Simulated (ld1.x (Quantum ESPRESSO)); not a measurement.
## Logarithmic derivatives: C (Z = 6), PAW

| Property | Result |
| --- | --- |
| Element | carbon (C) |
| Generator | ld1.x (Quantum ESPRESSO) 7.5 |
| Type | PAW |
| Functional | PBE |
| Relativity | fully relativistic |
| Frozen core | [He] |
| Valence charge | 4 |
| Reference configuration | 2s2 2p2 |
| Partial waves | 2s (bound): rcut 1.00, rcutus 1.15 bohr; 2s channel at -0.05 Ry: rcut 1.00, rcutus 1.15 bohr; 2p (bound): rcut 2.35, rcutus 2.90 bohr; 2p channel at 1.85 Ry: rcut 2.35, rcutus 2.90 bohr |
| Local potential | all-electron potential smoothed inside 1.60 bohr (lloc = -1) |
| Core correction | a·sin(br)/r model core, default radius (ld1.x builds one for every PAW set, though the input has nlcc=.false.) |
| Augmentation charge | BESSEL, radius 0.85 bohr |

Open shells are filled in proportion to 2j + 1 (rel_dist='average').

The phase is arctan(r·u′/u) with u = r·R(r), unwrapped; energies in Ry, scanned from -3 to 5 Ry. A pole is an energy at which the radial function vanishes at the test radius. The pseudo phase is shifted by a multiple of π to meet the all-electron one at the reference energy, and phase errors are pseudo minus all-electron; the curves can meet again beyond the range given. Levels narrower than the energy grid can be missing from the lists of poles.

```json
{"channel": "s", "radius (bohr)": "3.17", "reference energy (Ry)": "-1.01", "poles, all-electron": "-0.89, 2.78", "poles, pseudo": "-0.89, 2.78", "unbroken range about the reference energy with phases within 0.05 rad": "the whole range", "phase error 1 Ry above the reference energy (rad)": "-0.000"}
{"channel": "p1/2", "radius (bohr)": "3.17", "reference energy (Ry)": "-0.39", "poles, all-electron": "-0.21, 2.88", "poles, pseudo": "-0.21, 2.87", "unbroken range about the reference energy with phases within 0.05 rad": "below 4.5", "phase error 1 Ry above the reference energy (rad)": "-0.005"}
{"channel": "p3/2", "radius (bohr)": "3.17", "reference energy (Ry)": "-0.39", "poles, all-electron": "-0.21, 2.88", "poles, pseudo": "-0.21, 2.87", "unbroken range about the reference energy with phases within 0.05 rad": "below 4.5", "phase error 1 Ry above the reference energy (rad)": "-0.005"}
```

The ghost test of this file was not conclusive.

Phases in the p1/2 channel:

| E (Ry) | all-electron | pseudo |
| --- | --- | --- |
| -3.00 | 1.384 | 1.383 |
| -2.76 | 1.375 | 1.375 |
| -2.52 | 1.365 | 1.365 |
| -2.28 | 1.354 | 1.353 |
| -2.04 | 1.339 | 1.339 |
| -1.80 | 1.322 | 1.321 |
| -1.56 | 1.299 | 1.298 |
| -1.32 | 1.267 | 1.266 |
| -1.08 | 1.217 | 1.216 |
| -0.84 | 1.118 | 1.117 |
| -0.60 | 0.768 | 0.766 |
| -0.36 | -1.200 | -1.200 |
| -0.12 | -1.660 | -1.661 |
| 0.12 | -1.803 | -1.805 |
| 0.36 | -1.919 | -1.922 |
| 0.60 | -2.072 | -2.077 |
| 0.84 | -2.355 | -2.363 |
| 1.08 | -2.986 | -2.998 |
| 1.32 | -3.814 | -3.819 |
| 1.56 | -4.240 | -4.241 |
| 1.80 | -4.433 | -4.433 |
| 2.04 | -4.539 | -4.539 |
| 2.28 | -4.607 | -4.607 |
| 2.52 | -4.656 | -4.657 |
| 2.76 | -4.695 | -4.697 |
| 3.00 | -4.729 | -4.731 |
| 3.24 | -4.760 | -4.764 |
| 3.48 | -4.791 | -4.796 |
| 3.72 | -4.824 | -4.833 |
| 3.96 | -4.863 | -4.877 |
| 4.20 | -4.914 | -4.936 |
| 4.44 | -4.988 | -5.026 |
| 4.68 | -5.112 | -5.193 |
| 4.92 | -5.375 | -5.586 |

Cost: the calculation behind this needed 2.1 s of wall time on one thread (processor not recorded).
